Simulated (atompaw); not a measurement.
Pseudopotential generation for samarium (Sm): PAW (atompaw), PBEsol, scalar-relativistic.

atompaw 4.2.0.5 was run on this input:

```
Sm 62
GGA-PBESOL scalarrelativistic loggrid 2001 logderivrange -6 5 276
6 6 5 4 0 0
6 0 1
6 1 0
5 2 1
4 3 5
0 0 0
c
c
c
c
v
v
c
c
c
v
v
c
c
v
c
2
2.90 2.50 2.35 2.70
n
n
y
3.35
n
modrrkj vanderbiltortho sinc
3 1 troulliermartins
2.45
2.90
2.90
2.90
2.90
2.90
PWSCFOUT
UPFDX 0.0125d0 UPFXMIN -7.d0 UPFZMESH 62.d0
END
```

Command:

```bash
atompaw < Sm.input > Sm.log
```

The program printed (summary file):

```
[... start of the log left out ...]
   Valence                  :     -519.47317579673143

 PAW parameters:
       lmax =            2
         rc =    2.9039001866937508
        irc =         1510
   rc_shape =    2.5029578784114674
    rc_vloc =    2.3553505191499102
    rc_core =    2.7142556980511103
   Vloc: Norm-conserving Troullier-Martins with l= 3;e=   1.0000E+00
   Projector type: modified RKKJ projectors + Vanderbilt ortho.
   Sinc^2 compensation charge shape zeroed at   2.5030E+00

 Number of basis functions     6
 No.   n  nodes  l      Energy         Cp coeff         Occ
  1    5    4    0   -0.3893087E+01  0.1261645E+01  0.2000000E+01
  2    6    5    0   -0.6645670E+00  0.8859894E+01  0.1000000E+01
  3    5    3    1   -0.2368142E+01  0.2778390E+01  0.6000000E+01
  4    6    4    1   -0.4134553E+00  0.2113430E+01  0.0000000E+00
  5    5    2    2   -0.6274868E+00  0.2013536E+01  0.1000000E+01
  6  999    3    2    0.3350000E+01 -0.1659421E+00  0.0000000E+00

 Eigenvalues of overlap operator (in the basis of projectors):
    1       -1.67517540E+00
    2        1.63826575E+00
    3        5.63289978E+00
    4        1.18345969E+01
    5        2.45296429E+01
    6        3.09061545E+02

The overlap operator has at least one negative eigenvalue!
It might be not positive definite...
Program is stopping.
This probably means that your projectors are too similar
or that your PAW basis is incomplete.
Advice: try to change your input parameters (f.i. : reference energies).
```

The run stopped because the overlap operator built from these waves and projectors is not positive definite.

The run took about 9.8 s on one core of a shared server CPU.
